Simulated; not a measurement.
Coupled-cluster diagnostics for GaH2(nPr) (C3H9Ga).

Geometry of the singlet (PBE0-D4/def2-SVP):

Cartesian coordinates in Å:
```
C -0.4513 -0.1776 0.6747
C 0.3598 0.1192 -0.5927
C -0.1564 -0.6158 -1.8234
Ga 0.2347 0.7975 2.2536
H 1.2819 0.1303 3.2258
H -0.2162 2.2829 2.5331
H -1.5066 0.1021 0.5103
H -0.4365 -1.2620 0.8793
H 1.4201 -0.1501 -0.4350
H 0.3572 1.2053 -0.7972
H -1.2006 -0.3378 -2.0397
H 0.4446 -0.3869 -2.7178
H -0.1306 -1.7069 -1.6711
```

Correlated methods freeze 12 core orbitals; core or outer-core shells of Ga are correlated, in sets that lack core-valence functions. Another isomer (singlet) lies 0.82 eV lower at PBE0-D4/def2-TZVP; other spin states weren't run for this one.

Q: Estimate the CCSD(T) correlation energy, the shares of MP2 and (T), T1 and the reference's ⟨S²⟩ for: charge 0, singlet, own geometry in def2-SVP; and the rough time on 2 threads of Intel Xeon Platinum 8488C on a shared host.

A: 
```csv
state,basis,correlation (eV),MP2 share (%),(T) share (%),T1,⟨S²⟩ (pure),wall time
"charge 0, singlet, own geometry",def2-SVP,-19.683,90.8,3.0,0.009,0.00 (0.00),11 s
```
Customary marks for T1 are 0.02 (closed shells), 0.045 (open shells) and about 0.05 (3d metals). T1 stays under 0.02 throughout.
